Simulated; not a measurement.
BFH₆Si₂, SMILES `FB([SiH3])[SiH3]`. Total charge 0; spin multiplicity 1.

```xyz
10

F     1.463    0.183    1.574
B     0.564    0.070    0.606
Si   -1.026   -1.187    0.874
Si    0.811    1.160   -1.106
H    -1.028   -1.877    2.192
H    -2.285   -0.403    0.733
H    -1.014   -2.210   -0.211
H     2.042    1.996   -1.111
H    -0.377    2.042   -1.285
H     0.851    0.227   -2.267
```

(1) What are the harmonic wavenumbers in cm⁻¹ at PBE0-D4/def2-TZVP (finite differences of forces, unscaled)? (Estimate.)

(2) Is this a minimum?

Results:

(1) The program gave: 52i, 48, 125, 249, 254, 396, 440, 461, 588, 652, 794, 891, 898, 930, 932, 933, 939, 1289, 2203, 2208, 2208, 2212, 2222, 2224.

(2) No: 1 imaginary mode, so it is a saddle point.

Wall times of runs on this molecule (10 atoms): PBE0-D4/def2-TZVP relaxation, 24 s; PBE0-D4/def2-TZVP vibrational analysis, 2.8 min. They ran on 2 threads of Arm Neoverse V2. The hosts were shared with other jobs. The program was a development build.
